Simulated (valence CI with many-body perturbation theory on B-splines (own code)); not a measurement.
## Cf58+: calculated level list

Level of theory: configuration interaction combined with many-body perturbation theory (CI+MBPT): four valence electrons over a frozen Dirac-Fock core [Kr], radial functions for each j: 7 s, 7 p, 8 d, 6 f, 4 g, 1 h, with the one-electron correlation potential Σ1, the two-electron term Σ2, the three-electron term Σ3, Breit, model QED; selected CI, second order for the rest, scaled by the run's own slope (own B-spline code, finite nucleus).

The last digits are not significant, and no measured levels were compared; by estimate large intervals hold to a few tenths of a per cent, small ones and those within an open d or f shell to about a per cent. The list stops below the first excitations out of the core. Only levels of the ground parity were solved; by the run's estimate the other parity begins above the list, which can be wrong where configurations are misplaced.

Levels 1 to 19 of 19, with energies above the lowest level, (4d3/2^4) J=0. "Leading %" is the weight of the configuration and term that name the level; weights of strongly mixed levels are sums over their largest components and can fall short, so below about 35 % the name and the second component can differ from the true leading terms, or belong to a minority configuration. In the jj column 3d3/2^4 stands for four electrons in 3d with j = 3/2. Lifetimes count E1, E2, E3, M1 and M2 decay at the calculated energies, and are blank where another channel may lead or the interval is too uncertain; long ones can be off by a factor of two.

```
No.  Configuration  Term  J  E (cm⁻¹)  Leading %  Second component  Lifetime               Leading jj
  1            4d⁴    ³P  0         0         61       22 % 4d⁴ ⁵D                    4d3/2^4 (100 %)
  2            4d⁴    ⁵D  1    606440         53       47 % 4d⁴ ³P    195 ns    4d3/2^3 4d5/2 (100 %)
  3            4d⁴    ³F  4    665950         27       27 % 4d⁴ ¹G              4d3/2^3 4d5/2 (100 %)
  4            4d⁴    ⁵D  2    682680         23       21 % 4d⁴ ¹D   80.6 μs     4d3/2^3 4d5/2 (99 %)
  5            4d⁴    ³F  3    696090         32       20 % 4d⁴ ³G               4d3/2^3 4d5/2 (99 %)
  6            4d⁴    ⁵D  2   1251600         61       15 % 4d⁴ ³P    119 ns   4d3/2^2 4d5/2^2 (99 %)
  7            4d⁴    ⁵D  0   1254600         68       24 % 4d⁴ ¹S   91.6 ns   4d3/2^2 4d5/2^2 (99 %)
  8            4d⁴    ³H  4   1271500         41       31 % 4d⁴ ⁵D    194 ns   4d3/2^2 4d5/2^2 (99 %)
  9            4d⁴    ⁵D  3   1278200         47       26 % 4d⁴ ³G    195 ns   4d3/2^2 4d5/2^2 (99 %)
 10            4d⁴    ³H  5   1297300         65       35 % 4d⁴ ³G    408 ns  4d3/2^2 4d5/2^2 (100 %)
 11            4d⁴    ¹I  6   1314300         57       43 % 4d⁴ ³H            4d3/2^2 4d5/2^2 (100 %)
 12            4d⁴    ³D  1   1321300         47       37 % 4d⁴ ³P    221 ns   4d3/2^2 4d5/2^2 (99 %)
 13            4d⁴    ³F  3   1332000         45       24 % 4d⁴ ³G    319 ns   4d3/2^2 4d5/2^2 (99 %)
 14            4d⁴    ³G  4   1340100         50       42 % 4d⁴ ¹G   1.02 μs   4d3/2^2 4d5/2^2 (99 %)
 15            4d⁴    ³F  2   1346700         35       29 % 4d⁴ ³P    657 ns   4d3/2^2 4d5/2^2 (99 %)
 16            4d⁴    ³F  2   1405200         55       27 % 4d⁴ ³P    201 ns   4d3/2^2 4d5/2^2 (99 %)
 17            4d⁴    ³F  4   1428400         64       31 % 4d⁴ ¹G    737 ns   4d3/2^2 4d5/2^2 (99 %)
 18            4d⁴    ¹D  2   1490700         53       22 % 4d⁴ ³P   4.10 μs   4d3/2^2 4d5/2^2 (98 %)
 19            4d⁴    ¹S  0   1573100         59       40 % 4d⁴ ³P    962 ns   4d3/2^2 4d5/2^2 (97 %)
```

The ionisation energy to 4d³ ²D3/2 of the next ion comes out as 3748.5 eV (NIST: 3747 ± 6 eV (theoretical)). All 19 levels together are meant to be complete up to 1641500 cm⁻¹.

Run time: the run behind this took 51 s of wall time on one thread of Intel Xeon 6975P-C (Granite Rapids). The host was shared with other jobs, which can slow a run.
